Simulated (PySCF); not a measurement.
Removing the step error of a finite difference

System: barium atom (Ba), singlet (core potentials on Ba). Level: B3LYP/def2-TZVP, polarisability run with PySCF. Sums are taken with unrounded values, so a last digit can differ.

Second differences of the energy in a field along z gave a polarisability along z of 257.337 bohr³ at step 0.005 and 267.316 bohr³ at step 0.02 (atomic units).

**Question.** Extrapolate to zero step.

**Answer.** The leading error of a symmetric difference goes as h², so A(h) = A0 + c h². Then c = (267.316 - (257.337))/(0.02² - 0.005²) = 26600 (atomic units) and A0 = 257.337 - c × 0.005² = 256.671 bohr³. The analytic value from the same program and level is 256.257 bohr³: the smaller step missed it by 1.079, the extrapolation by 0.414.
